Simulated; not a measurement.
Reaction (ligand exchange at the Si–O bond): `[SiH3][O][Sn][O][SiH3]` + `BN[SiH2]C` → `BN([SiH3])[SiH2]C` + `[OH][Sn][O][SiH3]`

Program: an electronic-structure code. Geometries: PBE0-D4/def2-TZVP. ΔE: electronic, gas phase. CCSD(T)/CBS is the MP2 limit (def2-TZVPP, def2-QZVPP) plus CCSD(T) − MP2 in def2-TZVPP, frozen cores. This one scheme is used for every species. DFT in def2-TZVPP. Elements past krypton have def2 core potentials. For Sn outer-core shells are correlated without core-valence functions, which leaves a few kJ/mol of doubt a bond. One conformer a species, not always the lowest.

| species | revPBE-D4 energy (Eh) |
| --- | --- |
| `[SiH3][O][Sn][O][SiH3]` | -947.46018 |
| `BN[SiH2]C` | -412.05157 |
| `BN([SiH3])[SiH2]C` | -702.71400 |
| `[OH][Sn][O][SiH3]` | -656.77793 |

Question: Work out ΔE.

Answer: ΔE = (-702.71400) + (-656.77793) − (-947.46018) − (-412.05157) = 0.01982 Eh = +52.0 kJ/mol. CCSD(T)/CBS gives +61.8 kJ/mol.

Largest T1 diagnostic among the species: 0.016.

Leaving LDA and LC-ωPBE aside and taking each functional with its dispersion term where it has one, the values, not all of them listed here, spread over 20.1 kJ/mol, from revPBE-D4 to BHLYP-D4. LDA lies −4.1 kJ/mol from PBE without D4. At CCSD(T), def2-SVP lies +5.2 kJ/mol from the extrapolated value and def2-TZVPP −0.1 kJ/mol.

Wall-clock times of runs on species here: PBE0-D4/def2-TZVP vibrational analysis (4 runs), 72 s to 3.8 min each. They ran on 2 to 4 threads of AMD EPYC 7R13 or Arm Neoverse V2 (where recorded), plus one NVIDIA H100 GPU for 2 of the runs. Some shared hosts and GPUs; development build.
